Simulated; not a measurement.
GaH2(NCS) (CH2GaNS). The state is a singlet with charge 0. Geometry relaxed at PBE0-D4/def2-SVP.

```csv
atom,x (Å),y (Å),z (Å)
Ga1,0.042,-0.050,-1.364
H2,1.298,-0.756,-1.947
H3,-1.171,0.609,-2.079
N4,-0.019,0.017,0.475
C5,-0.053,0.061,1.669
S6,-0.096,0.120,3.246
```

Estimate the harmonic wavenumbers at RKS PBE0-D4/def2-SVP (unscaled). Is this a minimum?

69, 88, 367, 486, 515, 549, 621, 735, 1020, 2039, 2046, 2187 cm⁻¹. Yes, no mode is imaginary beyond noise. Zero-point energy 64.1 kJ/mol. Hardware: 4 threads of Intel Xeon Platinum 8488C on a shared host. Wall time 23 s.
